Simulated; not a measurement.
Values are calculated unless marked as measured or tabulated.
Excited configurations of Db II: one electron is placed in a higher orbital outside [Rn] 5f14 6d2 7s1. The ground configuration is [Rn] 5f14 6d2 7s2. Level of theory: Dirac Kohn-Sham, LDA (Slater exchange, Perdew-Wang correlation), spin-unpolarised, spherical densities, finite nucleus; open shells are shared between the two j in proportion to 2j + 1; Fermi nuclear charge, rms radius 5.96 fm (estimated from 0.836 A^(1/3) + 0.57 fm) (a radial shooting solver on a logarithmic mesh with Libxc functionals). Excitation = E - E(ground); binding = E(ion) - E, where the ion is the core of charge +2; n* = 2/sqrt(2 binding) in atomic units, and the quantum defect is n - n*. Eigenvalue and <r> are those of j = l + 1/2.

outer orbital  excitation (eV)  binding (eV)  quantum defect  <r> (bohr)
6f                      13.550         3.714           2.172       7.875
7p                       6.697        10.567           4.731       4.173
7d                      12.040         5.224           3.772       6.786
7f                      14.730         2.534           2.365       13.69

The Delta-SCF ionisation energy is 17.264 eV (NIST Atomic Spectra Database: 14 eV, theoretical). Self-interaction in the functional shifts the binding energies and quantum defects, so they are the method's values and not measured ones. Spin polarisation and multiplet splitting are left out, so open shells lie too high by an amount that depends on their filling. Sharing an open shell by 2j + 1 raises it above the true ground level by a part of the spin-orbit splitting, which enters the differences from NIST.

Beside tabulated values, note that spin-unpolarised runs miss the spin-polarisation part of the exchange energy of open shells.

Timing: 6 timed runs behind this took 0.2 to 0.23 s of wall time each (median 0.21 s), on one thread (processor not recorded).
